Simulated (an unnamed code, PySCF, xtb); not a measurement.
Constitutional and geometric isomers with formula C3H4S3. Isolated molecules, 0 K electronic values unless said otherwise. One relaxed conformer stands for each flexible species; it need not be the lowest. Strings in code marks are SMILES.

Quantity: electronic energy of isomers of C3H4S3 relative to `SC1=CCSS1` (H–S–C–S torsion 48°), in kcal/mol. The restricted reference of `SC1=CS[C@@H]1S`, `S=CCSC=S`, `S=CCC(=S)S` and `SC1=CCSS1` is unstable towards unrestricted orbitals.

Level 1: frozen-core CCSD(T)/cc-pVTZ // PBE-D3(BJ)/def2-TZVP (unnamed code)
Level 2: PBE-D3(BJ)/def2-TZVP (PySCF)
Level 3: HF/cc-pVTZ // PBE-D3(BJ)/def2-TZVP (unnamed code)
Level 4: GFN2-xTB (xtb)

```tsv
species	level 2	level 3	level 4
`SC=C1SCS1` (H–S–C–C torsion 99°)	11.7	12.7	21.7
`C#C[C@@H](S)SS`	37.2	29.9	35.8
`S=CCC(=S)S`	13.1	11.0	24.9
`SC1=CS[C@@H]1S` (H–S–C–C torsion -7°, S–C–S–H torsion -61°)	20.2	20.9	25.8
`S=CCSC=S`	16.0	15.4	34.4
```

Question: What does level 1 give for each, and how far do the other levels lie from it on average?

Answer: 
- `SC=C1SCS1` (H–S–C–C torsion 99°): 12.9
- `C#C[C@@H](S)SS`: 33.6
- `S=CCC(=S)S`: 10.5
- `SC1=CS[C@@H]1S` (H–S–C–C torsion -7°, S–C–S–H torsion -61°): 19.3
- `S=CCSC=S`: 14.8
Mean absolute difference from level 1, which has limits of its own, over these rows (drawn at random from the members that have all these levels): level 2 1.90 kcal/mol, level 3 1.31 kcal/mol, level 4 10.3 kcal/mol.
